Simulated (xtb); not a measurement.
xtb input (GFN2-xTB):

```bash
xtb mol.xyz --gfn 2 --sp --chrg -1 --uhf 1
```
mol.xyz:
```
4

Sb     0.21348782     0.15155298    -0.00564657
F     -1.38497171    -0.98317830     0.03663131
F     -1.11370954     1.75804384     0.09439721
F      1.28891696    -1.63366576    -0.09903129
```

End of the output:

```
         :::::::::::::::::::::::::::::::::::::::::::::::::::::
         ::                     SUMMARY                     ::
         :::::::::::::::::::::::::::::::::::::::::::::::::::::
         :: total energy             -16.765373380537 Eh    ::
         :: gradient norm              0.058501394745 Eh/a0 ::
         :: HOMO-LUMO gap              3.288606994351 eV    ::
         ::.................................................::
         :: SCC energy               -16.767193528306 Eh    ::
         :: -> isotropic ES            0.214763286010 Eh    ::
         :: -> anisotropic ES         -0.000266048934 Eh    ::
         :: -> anisotropic XC         -0.002749964445 Eh    ::
         :: -> dispersion             -0.001947586817 Eh    ::
         :: repulsion energy           0.001820147769 Eh    ::
         :: add. restraining           0.000000000000 Eh    ::
         :: total charge              -1.000000000000 e     ::
         :::::::::::::::::::::::::::::::::::::::::::::::::::::

           -------------------------------------------------
          |                Property Printout                |
           -------------------------------------------------

    * Orbital Energies and Occupations

         #    Occupation            Energy/Eh            Energy/eV
      -------------------------------------------------------------
         1        2.0000           -0.6350201             -17.2798
         2        2.0000           -0.5604378             -15.2503
         3        2.0000           -0.5267268             -14.3330
         4        2.0000           -0.4851772             -13.2023
         5        2.0000           -0.2825596              -7.6888
         6        2.0000           -0.2789535              -7.5907
         7        2.0000           -0.2786263              -7.5818
         8        2.0000           -0.2635682              -7.1721
         9        2.0000           -0.2454160              -6.6781
        10        2.0000           -0.2453708              -6.6769
        11        2.0000           -0.2429220              -6.6102
        12        2.0000           -0.2404217              -6.5422
        13        2.0000           -0.2066482              -5.6232
        14        1.0000           -0.1213599              -3.3024 (HOMO)
Note: The following floating-point exceptions are signalling: IEEE_DENORMAL
normal termination of xtb
        15                         -0.0005058              -0.0138 (LUMO)
        16                          0.0846639               2.3038
        17                          0.2046448               5.5687
        18                          0.2407058               6.5499
        19                          0.3154614               8.5841
        20                          0.4164296              11.3316
        21                          0.9987996              27.1787
      -------------------------------------------------------------
                  HL-Gap            0.1208541 Eh            3.2886 eV
             Fermi-level           -0.1124684 Eh           -3.0604 eV

     #   Z          covCN         q      C6AA      α(0)
     1  51 Sb       2.121     0.402   388.369    38.514
     2   9 F        0.718    -0.372    13.182     4.287
     3   9 F        0.702    -0.515    15.073     4.584
     4   9 F        0.702    -0.515    15.073     4.584

 Mol. C6AA /au·bohr⁶  :        924.680224
 Mol. C8AA /au·bohr⁸  :      61316.421524
 Mol. α(0) /au        :         51.970125

Wiberg/Mayer (AO) data.
largest (>0.10) Wiberg bond orders for each atom

 ---------------------------------------------------------------------------
     #   Z sym  total        # sym  WBO       # sym  WBO       # sym  WBO
 ---------------------------------------------------------------------------
     1  51 Sb   2.614 --     2 F    1.007     3 F    0.804     4 F    0.804
     2   9 F    1.057 --     1 Sb   1.007
     3   9 F    0.860 --     1 Sb   0.804
     4   9 F    0.860 --     1 Sb   0.804
 ---------------------------------------------------------------------------

Topologies differ in total number of bonds
Writing topology from bond orders to xtbtopo.mol

molecular dipole:
                 x           y           z       tot (Debye)
 q only:        0.965       0.685      -0.026
   full:        0.922       0.654      -0.024       2.873
molecular quadrupole (traceless):
                xx          xy          yy          xz          yz          zz
 q only:       -1.879       8.565      -7.914       0.740      -0.834       9.793
  q+dip:       -2.269       9.040      -8.641       0.820      -0.902      10.909
   full:       -2.205       9.901      -9.182       0.860      -0.967      11.387

           -------------------------------------------------
          | TOTAL ENERGY              -16.765373380537 Eh   |
          | GRADIENT NORM               0.058501394745 Eh/α |
          | HOMO-LUMO GAP               3.288606994351 eV   |
           -------------------------------------------------

------------------------------------------------------------------------
------------------------------------------------------------------------
 total:
 SCF:
```
